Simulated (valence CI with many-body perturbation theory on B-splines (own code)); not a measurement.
## Level structure of Cn49+

Computed by relativistic CI+MBPT: three valence electrons over a frozen Dirac-Fock core [Kr] 4d10 4f14, a basis of 11 s, 11 p, 9 d, 7 f, 5 g, 2 h, 1 i functions for each j, with the one-electron correlation potential Σ1, the two-electron term Σ2, the three-electron term Σ3, Breit, model QED; selected CI, second order for the rest (own B-spline code, finite nucleus).

No measured spectrum was set against this ion. As an estimate, large intervals hold to a few tenths of a per cent, small ones and those within an open d or f shell to about a per cent. The list stops below the first excitations out of the core. The start configuration was taken from a lighter ion of the sequence.

Levels 1 to 5 of 5, with energies above the lowest level, (5s^2 5p1/2) J=1/2. "Leading %" is the weight of the configuration and term that name the level; weights of strongly mixed levels are sums over their largest components and can fall short. In the jj column 3d3/2^4 stands for four electrons in 3d with j = 3/2.

```csv
No.,Configuration,Term,J,E (eV),Leading %,Leading jj,g
1,5s2 5p,2P°,1/2,0.00,100,5s^2 5p1/2 (100 %),0.658
2,5s 5p2,4P,1/2,113.16,48,5s 5p1/2^2 (100 %),2.054
3,5s2 5p,2P°,3/2,274.73,100,5s^2 5p3/2 (100 %),1.329
4,5s 5p2,4P,3/2,375.33,88,5s 5p1/2 5p3/2 (100 %),1.624
5,5s 5p2,2D,5/2,383.18,64,5s 5p1/2 5p3/2 (99 %),1.336
```

The ionisation energy to 5s2 1S_0 of the next ion comes out as 2356.5 eV. All 5 levels together are meant to be complete up to 388.29 eV.

Timing: the calculation behind this needed 83 s (wall time) on one thread of Arm Neoverse V1. The host was shared with other jobs.
